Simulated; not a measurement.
Consider the formal exchange of groups at a Te–C bond: `FC1([TeH])CO1` + `N[SiH](O)O` → `N[Si](O)(O)[TeH]` + `FC1CO1`.

Gas-phase electronic energies from the program, PBE0-D4/def2-TZVP geometries. CBS: MP2 limit from def2 TZ/QZ plus the TZ coupled-cluster correction, frozen cores. This one scheme is used for every species. DFT in def2-TZVPP. Elements past krypton have def2 core potentials. For Te outer-core shells are correlated without core-valence functions, which leaves a few kJ/mol of doubt a bond. Each species was taken in one conformer, which may not be the lowest.

(1) Is it downhill or uphill in electronic energy at CCSD(T)/CBS, and by how much? (Estimate.)

(2) What do these levels give: r2SCAN0-D4, revPBE, LC-ωPBE, CCSD(T)/def2-SVP, HF/def2-QZVPP, MP2/CBS(def2)? (Best estimate.)

(3) What do rigid-rotor, harmonic-oscillator terms from PBE0-D4/def2-TZVP frequencies (298.15 K, 1 bar) make of the CCSD(T)/CBS value? (Best estimate.)

Largest T1 diagnostic among the species: 0.012.

Answers

(1) The program gave: Downhill: ΔE = -112.6 kJ/mol.

(2) The calculation gave: r2SCAN0-D4 -122.5, revPBE -110.6, LC-ωPBE -118.3, CCSD(T)/def2-SVP -113.7, HF/def2-QZVPP -121.8, MP2/CBS(def2) -116.8 kJ/mol.

(3) The calculation gave: ΔZPE = +8.6 kJ/mol, ΔH = -103.5 kJ/mol, ΔS = -1 J/(mol·K), ΔG = -103.3 kJ/mol.

Leaving LDA and LC-ωPBE aside and taking each functional with its dispersion term where it has one, the values, not all of them listed here, spread over 17.1 kJ/mol, from r2SCAN0-D4 to BLYP-D4. The D4 term adds −3.4 kJ/mol with B3LYP and −2.1 kJ/mol with PBE0; it sums over pairs of atoms, weighted by their polarisabilities, and B3LYP, whose exchange is more repulsive, gets the larger term.

B3LYP here is the variant with VWN-RPA as its local correlation; programs differ in this.

Wall-clock times of runs on species here (7 to 10 atoms): BLYP-D4/def2-TZVPP single point (4 runs), 1.5 to 2.7 s each on 2 to 4 threads; r2SCAN0-D4/def2-TZVPP single point (4 runs), 3.8 to 7.5 s each on 2 to 4 threads; MP2/def2-QZVPP single point (3 runs), 19 to 29 s each on 2 to 4 threads; CCSD(T)/def2-TZVPP single point (4 runs), 2 s to 6.7 min each on 2 to 4 threads, plus one NVIDIA H100 GPU for one of the runs. They ran on AMD EPYC 7R13 or Arm Neoverse V1 (where recorded). Some hosts and some GPUs were shared, and the program was a development build.
